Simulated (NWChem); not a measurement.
System: InH$_{3}$SF$_{2}$; SMILES of its parts S.[F][InH][F]

Input file for NWChem:

```
start job
memory heap 200 mb stack 900 mb global 1100 mb
geometry units angstroms noautosym nocenter noautoz
  In    -0.256591     0.593470     0.000000
  H     -1.712169     1.487592     0.000000
  F      0.957226     0.285691     1.570673
  F      0.957226     0.285691    -1.570673
  S     -0.125741    -2.177449     0.000000
  H      0.707600    -1.687863     0.983838
  H      0.707600    -1.687863    -0.983838
end
basis spherical
  In library def2-svpd
  H library def2-svpd
  F library def2-svpd
  S library def2-svpd
end
ecp
  In library def2-ecp
end
dft
  xc b3lyp
  iterations 150
end
property
  response 1 0.0
end
task dft property
```

Excerpt of the output:

```
             Northwest Computational Chemistry Package (NWChem) 7.3.0
             --------------------------------------------------------

                             Geometry "geometry" -> ""
                             -------------------------

 Output coordinates in angstroms (scale by  1.889725989 to convert to a.u.)

  No.       Tag          Charge          X              Y              Z
 ---- ---------------- ---------- -------------- -------------- --------------
    1 In                  49.0000    -0.25659100     0.59347000     0.00000000
    2 H                    1.0000    -1.71216900     1.48759200     0.00000000
    3 F                    9.0000     0.95722600     0.28569100     1.57067300
    4 F                    9.0000     0.95722600     0.28569100    -1.57067300
    5 S                   16.0000    -0.12574100    -2.17744900     0.00000000
    6 H                    1.0000     0.70760000    -1.68786300     0.98383800
    7 H                    1.0000     0.70760000    -1.68786300    -0.98383800

 Effective nuclear repulsion energy (a.u.)     504.4342611864

                                 NWChem DFT Module
                                 -----------------

 Summary of "ao basis" -> "ao basis" (spherical)
 ------------------------------------------------------------------------------
       Tag                 Description            Shells   Functions and Types
 ---------------- ------------------------------  ------  ---------------------
 In                        def2-svpd                12       32   5s4p3d
 H                         def2-svpd                 4        8   2s2p
 F                         def2-svpd                 9       23   4s3p2d
 S                         def2-svpd                11       27   5s4p2d

            General Information
            -------------------
          SCF calculation type: DFT
          Wavefunction type:  closed shell.
          No. of atoms     :     7
          No. of electrons :    58
           Alpha electrons :    29
            Beta electrons :    29
          Charge           :     0
          Spin multiplicity:     1
          Use of symmetry is: off; symmetry adaption is: off
          Maximum number of iterations: 150
          AO basis - number of functions:   129
                     number of shells:    53
          Convergence on energy requested:  1.00D-06
          Convergence on density requested:  1.00D-05
          Convergence on gradient requested:  5.00D-04

              XC Information
              --------------
                         B3LYP Method XC Potential
                     Hartree-Fock (Exact) Exchange  0.200
                        Slater Exchange Functional  0.800 local
                    Becke 1988 Exchange Functional  0.720 non-local
              Lee-Yang-Parr Correlation Functional  0.810
                  VWN I RPA Correlation Functional  0.190 local

             Grid Information
             ----------------
          Grid used for XC integration:  medium
          Radial quadrature: Mura-Knowles
          Angular quadrature: Lebedev.
          Tag              B.-S. Rad. Rad. Pts. Rad. Cut. Ang. Pts.
          ---              ---------- --------- --------- ---------
          In                  1.55      123          13.0       590
          H                   0.35       45          13.0       434
          F                   0.50       49          12.0       434
          S                   1.00       88          13.0       590
          Grid pruning is: on
          Number of quadrature shells:   444
          Spatial weights used:  Erf1

      Superposition of Atomic Density Guess
      -------------------------------------

 Sum of atomic energies:        -815.49271338

      Non-variational initial energy
      ------------------------------

 Total energy =    -786.791493
 1-e energy   =   -1694.884478
 2-e energy   =     641.685451
 HOMO         =      -0.347596
 LUMO         =      -0.036723

   convergence    iter        energy       DeltaE   RMS-Dens  Diis-err
 ---------------- ----- ----------------- --------- --------- ---------
 d= 0,ls=0.0,diis     1   -789.5357825482 -1.06D+03  1.91D-02  1.29D+00
 d= 0,ls=0.0,diis     2   -788.9159376327  6.20D-01  1.14D-02  8.49D+00
 d= 0,ls=0.0,diis     3   -789.6974259756 -7.81D-01  1.11D-03  1.06D-02
 d= 0,ls=0.0,diis     4   -789.6983246309 -8.99D-04  5.55D-04  5.15D-03
 d= 0,ls=0.0,diis     5   -789.6991550262 -8.30D-04  1.44D-04  1.88D-04
  Resetting Diis
 d= 0,ls=0.0,diis     6   -789.6991814098 -2.64D-05  2.63D-05  7.76D-06
 d= 0,ls=0.0,diis     7   -789.6991825464 -1.14D-06  6.81D-06  1.94D-07
 d= 0,ls=0.0,diis     8   -789.6991825573 -1.09D-08  3.31D-06  1.30D-07

         Total DFT energy =     -789.699182557328
      One electron energy =    -1697.108519017333
           Coulomb energy =      705.509831025410
    Exchange-Corr. energy =      -64.508029028996
 Nuclear repulsion energy =      266.407534463591

 Numeric. integr. density =       57.999997479754

                       DFT Final Molecular Orbital Analysis
                       ------------------------------------

 Vector   27  Occ=2.000000D+00  E=-3.602793D-01
              MO Center=  9.2D-01,  2.8D-01,  1.5D-08, r^2= 3.0D+00
   Bfn.  Coefficient  Atom+Function         Bfn.  Coefficient  Atom+Function
  ----- ------------  ---------------      ----- ------------  ---------------
    47      0.411071  3 F  pz                70      0.411070  4 F  pz
    50     -0.276991  3 F  pz                73     -0.276991  4 F  pz
    45     -0.217895  3 F  px                68      0.217895  4 F  px
    48      0.143975  3 F  px                71     -0.143975  4 F  px
    21      0.106693  1 In d  1              53     -0.084770  3 F  pz

 Vector   28  Occ=2.000000D+00  E=-3.525783D-01
              MO Center=  1.9D-01,  5.2D-01,  5.2D-07, r^2= 4.0D+00
   Bfn.  Coefficient  Atom+Function         Bfn.  Coefficient  Atom+Function
  ----- ------------  ---------------      ----- ------------  ---------------
    45      0.364464  3 F  px                68      0.364464  4 F  px
    33     -0.246128  2 H  s                 48     -0.241067  3 F  px
    71     -0.241067  4 F  px                 3     -0.178235  1 In s
    12      0.171064  1 In px                20     -0.171619  1 In d  0
     4     -0.159982  1 In s                 46     -0.123579  3 F  py

 Vector   29  Occ=2.000000D+00  E=-3.206937D-01
              MO Center=  3.0D-03, -1.5D+00,  3.5D-08, r^2= 3.5D+00
   Bfn.  Coefficient  Atom+Function         Bfn.  Coefficient  Atom+Function
  ----- ------------  ---------------      ----- ------------  ---------------
    99      0.515248  5 S  py                96      0.377705  5 S  py
    93      0.212773  5 S  py                98     -0.186918  5 S  px
    46     -0.169954  3 F  py                69     -0.169954  4 F  py
    95     -0.150986  5 S  px                13     -0.133492  1 In py
    33     -0.118751  2 H  s                 49      0.114223  3 F  py

 Vector   30  Occ=0.000000D+00  E=-6.781965D-02
              MO Center= -4.4D-01,  5.0D-01, -8.3D-09, r^2= 5.3D+00
   Bfn.  Coefficient  Atom+Function         Bfn.  Coefficient  Atom+Function
  ----- ------------  ---------------      ----- ------------  ---------------
     4      1.096914  1 In s                  3      0.663391  1 In s
    34     -0.403154  2 H  s                  1     -0.373547  1 In s
    33     -0.288915  2 H  s                 44     -0.247334  3 F  s
    67     -0.247334  4 F  s                 15      0.193570  1 In px
    99     -0.184431  5 S  py                47     -0.147333  3 F  pz

 Vector   31  Occ=0.000000D+00  E=-4.497039D-02
              MO Center= -4.2D-01,  8.2D-01, -4.8D-09, r^2= 5.7D+00
   Bfn.  Coefficient  Atom+Function         Bfn.  Coefficient  Atom+Function
  ----- ------------  ---------------      ----- ------------  ---------------
    13      0.467777  1 In py                15      0.423768  1 In px
    16      0.313990  1 In py                91     -0.293792  5 S  s
    12      0.283555  1 In px                 5      0.235909  1 In s
     4      0.211423  1 In s                 32     -0.189515  1 In d  2
    98     -0.180310  5 S  px                44     -0.141450  3 F  s

 Vector   32  Occ=0.000000D+00  E=-1.710933D-02
              MO Center= -6.5D-01, -1.0D+00,  3.3D-08, r^2= 6.6D+00
   Bfn.  Coefficient  Atom+Function         Bfn.  Coefficient  Atom+Function
  ----- ------------  ---------------      ----- ------------  ---------------
   103      0.342380  5 S  pz               100      0.333017  5 S  pz
    17      0.326435  1 In pz                31      0.287670  1 In d  1
    14      0.260146  1 In pz               114     -0.251718  6 H  s
   122      0.251718  7 H  s                115     -0.232140  6 H  s
   123      0.232140  7 H  s                112      0.197620  5 S  d  1

     Multipole analysis of the density
     ---------------------------------

     L   x y z        total         alpha         beta         nuclear
     -   - - -        -----         -----         ----         -------
     0   0 0 0      0.000000    -29.000000    -29.000000     58.000000

     1   1 0 0     -1.135774     -9.575107     -9.575107     18.014440
     1   0 1 0     -0.312929     17.911215     17.911215    -36.135359
     1   0 0 1     -0.000000     -0.000000     -0.000000      0.000000

     2   2 0 0    -37.513909    -58.148611    -58.148611     78.783313
     2   1 1 0     -1.319562     -2.748240     -2.748240      4.176918
     2   1 0 1      0.000000      0.000000      0.000000      0.000000
     2   0 2 0    -32.273971   -181.542841   -181.542841    330.811710
     2   0 1 1      0.000000      0.000000      0.000000      0.000000
     2   0 0 2    -40.680077   -103.085385   -103.085385    165.490693

 *** CALLING NEW AORESP DRIVER FOR CLOSED AND OPEN SHELLS ***
 Entering AOResponse driver routine

--------------------------------------------------------------------------------

          -----------------------------------------------
          Solving response equations for perturbing field
          -----------------------------------------------

 number of frequencies:     1
 frequency in a.u.:  0.0000000E+00
 Perturbing field: electric
 Using El. Dipole Length Gauge

 Setting up CPKS with frequency omega =      0.00000000 a.u.

 STATIC response

                                NWChem CPHF Module
                                ------------------

  scftype          =     RHF
  nclosed          =       29
  nopen            =        0
  variables        =     2900
  # of vectors     =        3
  tolerance        = 0.10D-03
  level shift      = 0.00D+00
  max iterations   =       50
  max subspace     =       30

 SCF residual:    1.3679870363375341E-004

Iterative solution of linear equations
  No. of variables     2900
  No. of equations        3
  Maximum subspace       30
        Iterations       50
       Convergence  1.0D-04

   iter   nsub   residual    time
   ----  ------  --------  ---------
     1      3    2.62D+00      56.4
     2      6    2.26D+00      73.0
     3      9    9.44D-01      90.0
     4     12    4.02D-02     107.2
     5     15    5.13D-03     124.0
     6     18    1.36D-03     140.5
     7     21    2.41D-04     157.4
     8     24    8.53D-05     174.1

 Electric Dipole Response Matrix (nonzero elements):

              1        2        3
    1   55.2443  -6.4924   0.0000
    2   -6.4924  71.0682  -0.0000
    3    0.0000  -0.0000  53.0271

 ------------------------------------------
 average:        59.77987 + I       0.00000

 DFT Linear Response polarizability / au
 Frequency  =       0.0000000 / au
              X              Y              Z
 -----------------------------------------------
 X      55.2442613     -6.4923663      0.0000003
 Y      -6.4924404     71.0682168     -0.0000002
 Z       0.0000003     -0.0000002     53.0271359
 -----------------------------------------------
 Eigenvalues =      52.9214839     73.3909942     53.0271359
 Isotropic   =      59.7798713
 Anisotropic =      20.4168893
 -----------------------------------------------

 Magnetic Dipole Response Matrix (nonzero elements):

 Exiting AOResponse driver routine
```

Level: B3LYP/def2-SVPD with def2 effective core potentials on In. Geometry: optimised at PBE-D3(BJ)/def2-SVP. B3LYP is NWChem's, with the RPA form of VWN correlation. def2 effective core potentials on In; no spin-orbit coupling.
